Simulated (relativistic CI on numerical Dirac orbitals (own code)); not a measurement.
Electric-dipole transitions in Db⁷⁺

Calculated at this level of theory: Dirac-Coulomb-Breit CI, separate exchange-only KLI orbitals for each configuration, QED by a radiative potential, unscaled Slater integrals (own radial code, finite nucleus).

Configurations in the expansion (outside the closed core [Xe] 4f14): 5d10 5f12 6s2 6p6, 5d10 5f13 6s2 6p5, 5d10 5f12 6s2 6p5 6d, 5d10 5f11 6s2 6p6 6d, 5d10 5f11 6s2 6p6 7s, 5d10 5f11 6s2 6p6 5g, 5d10 5f12 6s2 6p5 7s, 5d10 5f13 6s 6p6, 5d10 5f12 6s 6p6 6d, 5d10 5f11 6s2 6p6 7p, 5d10 5f12 6s2 6p5 6g, 5d10 5f12 6s 6p6 6f, 5d10 5f11 6s2 6p6 7d, 5d10 5f11 6s2 6p6 8s, 5d10 5f12 6s2 6p5 7d, 5d9 5f13 6s2 6p6, 5d10 5f11 6s2 6p6 9s, 5d10 5f13 6p6 6d, 5d10 5f14 6p6, 5d10 5f14 6p5 6d, 5d10 5f14 6p5 7s. Double excitations out of closed p, d and f shells are left out; levels of such configurations are missing from the list, as are those of other unlisted configurations, and high levels can miss mixing partners.

```
λ vac (Å)                       Lower                             Upper   A (s⁻¹)        gf  Branching (%)
   288.66  5d10 5f12 6s2 6p6 3F_4 [2]  5d10 5f12 6s2 6p5 6d 3G°_5 [395]  7.32e+08  1.01e-01           17.2
   290.41  5d10 5f12 6s2 6p6 3F_4 [2]  5d10 5f11 6s2 6p6 6d 3H°_4 [373]  5.76e+08  6.56e-02           22.3
   291.27  5d10 5f12 6s2 6p6 3F_4 [2]  5d10 5f12 6s2 6p5 6d 1F°_3 [365]  9.41e+08  8.38e-02           20.9
   291.34  5d10 5f12 6s2 6p6 3F_4 [2]  5d10 5f12 6s2 6p5 6d 3G°_4 [363]  5.90e+08  6.76e-02           22.8
   292.14  5d10 5f12 6s2 6p6 3F_4 [2]  5d10 5f12 6s2 6p5 6d 3G°_5 [354]  7.72e+08  1.09e-01           43.3
   293.02  5d10 5f12 6s2 6p6 3F_4 [2]  5d10 5f12 6s2 6p5 6d 3H°_5 [349]  5.30e+08  7.50e-02           24.6
   293.59  5d10 5f12 6s2 6p6 3F_4 [2]  5d10 5f12 6s2 6p5 6d 3F°_4 [344]  6.60e+08  7.68e-02           26.8
   296.61  5d10 5f12 6s2 6p6 3F_4 [2]  5d10 5f12 6s2 6p5 6d 3G°_4 [314]  6.99e+08  8.29e-02           17.4
   302.93  5d10 5f12 6s2 6p6 3H_6 [1]  5d10 5f11 6s2 6p6 6d 3I°_7 [235]  4.42e+08  9.12e-02           93.7
   307.97  5d10 5f12 6s2 6p6 3H_6 [1]  5d10 5f11 6s2 6p6 6d 3G°_5 [197]  3.84e+08  6.01e-02           38.2
   312.85  5d10 5f12 6s2 6p6 3H_6 [1]  5d10 5f12 6s2 6p5 6d 3I°_7 [160]  3.87e+08  8.52e-02           99.9
   313.22  5d10 5f12 6s2 6p6 3F_3 [6]  5d10 5f12 6s2 6p5 6d 3D°_3 [386]  9.23e+08  9.50e-02           23.7
   316.13  5d10 5f13 6s2 6p5 3F_4 [8]  5d10 5f12 6s2 6p5 6d 3G°_5 [398]  1.17e+09  1.92e-01           58.9
   316.28  5d10 5f13 6s2 6p5 3F_4 [8]  5d10 5f12 6s2 6p5 6d 3F°_4 [397]  1.05e+09  1.42e-01           30.2
   316.46  5d10 5f13 6s2 6p5 3F_4 [8]  5d10 5f12 6s2 6p5 6d 3F°_4 [396]  1.24e+09  1.68e-01           38.7
   316.67  5d10 5f13 6s2 6p5 3F_4 [8]  5d10 5f12 6s2 6p5 6d 3G°_5 [395]  1.66e+09  2.75e-01           39.0
   317.15  5d10 5f13 6s2 6p5 1F_3 [7]  5d10 5f12 6s2 6p5 6d 3D°_3 [386]  1.42e+09  1.50e-01           36.5
   317.18  5d10 5f13 6s2 6p5 3G_5 [9]  5d10 5f12 6s2 6p5 6d 3F°_4 [397]  1.60e+09  2.17e-01           45.9
   317.57  5d10 5f13 6s2 6p5 3G_5 [9]  5d10 5f12 6s2 6p5 6d 3G°_5 [395]  1.60e+09  2.66e-01           37.5
   317.74  5d10 5f13 6s2 6p5 3G_5 [9]  5d10 5f12 6s2 6p5 6d 3G°_5 [393]  1.61e+10  2.68e+00           96.5
   318.08  5d10 5f13 6s2 6p5 3F_4 [8]  5d10 5f12 6s2 6p5 6d 3G°_5 [381]  1.49e+09  2.48e-01           47.2
   318.28  5d10 5f13 6s2 6p5 1F_3 [7]  5d10 5f12 6s2 6p5 6d 3F°_3 [374]  2.14e+09  2.28e-01           44.8
   318.33  5d10 5f13 6s2 6p5 3F_4 [8]  5d10 5f12 6s2 6p5 6d 3G°_5 [378]  7.22e+08  1.21e-01           14.0
   318.46  5d10 5f13 6s2 6p5 3F_4 [8]  5d10 5f12 6s2 6p5 6d 3F°_4 [375]  4.22e+09  5.77e-01           79.3
   318.47  5d10 5f13 6s2 6p5 1F_3 [7]  5d10 5f11 6s2 6p6 6d 3H°_4 [373]  7.95e+08  1.09e-01           30.7
   318.60  5d10 5f13 6s2 6p5 3F_4 [8]  5d10 5f12 6s2 6p5 6d 3F°_3 [374]  1.55e+09  1.65e-01           32.3
   318.79  5d10 5f13 6s2 6p5 3F_4 [8]  5d10 5f11 6s2 6p6 6d 3H°_4 [373]  7.99e+08  1.10e-01           30.9
   318.99  5d10 5f13 6s2 6p5 3G_5 [9]  5d10 5f12 6s2 6p5 6d 3G°_5 [381]  1.02e+09  1.70e-01           32.3
   319.24  5d10 5f13 6s2 6p5 3G_5 [9]  5d10 5f12 6s2 6p5 6d 3G°_5 [378]  4.25e+09  7.13e-01           82.2
   319.76  5d10 5f13 6s2 6p5 3G_5 [9]  5d10 5f12 6s2 6p5 6d 3H°_6 [371]  2.13e+09  4.25e-01           84.4
   319.91  5d10 5f13 6s2 6p5 3F_4 [8]  5d10 5f12 6s2 6p5 6d 3G°_4 [363]  1.10e+09  1.52e-01           42.4
   320.87  5d10 5f13 6s2 6p5 3F_4 [8]  5d10 5f12 6s2 6p5 6d 3G°_5 [354]  6.89e+08  1.17e-01           38.7
   321.34  5d10 5f13 6s2 6p5 3F_4 [8]  5d10 5f11 6s2 6p6 6d 3G°_3 [352]  1.01e+09  1.10e-01           50.0
   321.60  5d10 5f13 6s2 6p5 3F_4 [8]  5d10 5f11 6s2 6p6 6d 3F°_4 [351]  2.40e+09  3.35e-01           86.9
   321.93  5d10 5f13 6s2 6p5 3F_4 [8]  5d10 5f12 6s2 6p5 6d 3H°_5 [349]  1.49e+09  2.55e-01           69.4
   322.12  5d10 5f13 6s2 6p5 3G_5 [9]  5d10 5f12 6s2 6p5 6d 3H°_6 [353]  7.12e+08  1.44e-01           70.7
   323.75  5d10 5f13 6s2 6p5 3G_5 [9]  5d10 5f11 6s2 6p6 6d 3H°_5 [342]  1.21e+09  2.09e-01           60.6
   324.86  5d10 5f13 6s2 6p5 1F_3 [7]  5d10 5f11 6s2 6p6 6d 3F°_4 [326]  1.27e+09  1.81e-01           56.8
   325.38  5d10 5f13 6s2 6p5 3G_5 [9]  5d10 5f12 6s2 6p5 6d 5F°_5 [330]  8.78e+08  1.53e-01           95.7
   326.27  5d10 5f13 6s2 6p5 3F_4 [8]  5d10 5f12 6s2 6p5 6d 3G°_4 [314]  2.14e+09  3.08e-01           53.2
   328.65  5d10 5f13 6s2 6p5 3F_4 [8]  5d10 5f12 6s2 6p5 6d 3H°_4 [296]  7.48e+08  1.09e-01           56.8
   330.89  5d10 5f13 6s2 6p5 3G_5 [9]  5d10 5f12 6s2 6p5 6d 3G°_5 [287]  1.03e+09  1.86e-01           78.1
   338.88  5d10 5f13 6s2 6p5 3F_4 [8]  5d10 5f11 6s2 6p6 6d 3F°_4 [226]  6.99e+08  1.08e-01           73.2
   343.81  5d10 5f13 6s2 6p5 1F_3 [7]  5d10 5f12 6s2 6p5 6d 3G°_4 [195]  7.24e+08  1.15e-01           61.8
   358.62  5d10 5f13 6s2 6p5 3G_5 [9]  5d10 5f12 6s2 6p5 6d 3H°_6 [128]  7.47e+08  1.87e-01           96.3
```

Terms are leading LS components. Brackets give the number of a level in order of energy, since labels repeat. The list gives strong lines, with weight on those to low levels, without lines whose two gauges differ by over a factor of 2.5, among the lowest 400 of 4756 levels, so that lines to higher ones, which can be the strongest, are missing. Levels whose partners in the same complex of configurations lie outside the list can be far off, and so can their lines. Rates are taken at the computed energies, electric ones in the length gauge.

At this charge configurations can still be misplaced by up to about 7 % of their energy. Terms inside the open d or f shell come out 10 to 20 % too wide with unscaled integrals. Levels and lines within the n = 5 or 6 shells can be off by up to 10 % or somewhat more, and those that change n by about 2 %, since core polarisation is missing. Levels that differ in their count of f electrons can be misplaced by several ten thousand cm⁻¹, since the correlation energy of f electrons is missing or only estimated; rates across such gaps can be off by orders of magnitude.

LS names give the leading component of a level, which can be under half, so a name can repeat, a term be missing and a line seem to break the LS rules.

Timing: the run behind this took 7.2 s of wall time on one thread of Intel Xeon 6975P-C (Granite Rapids). The host was shared, so the time is rough.
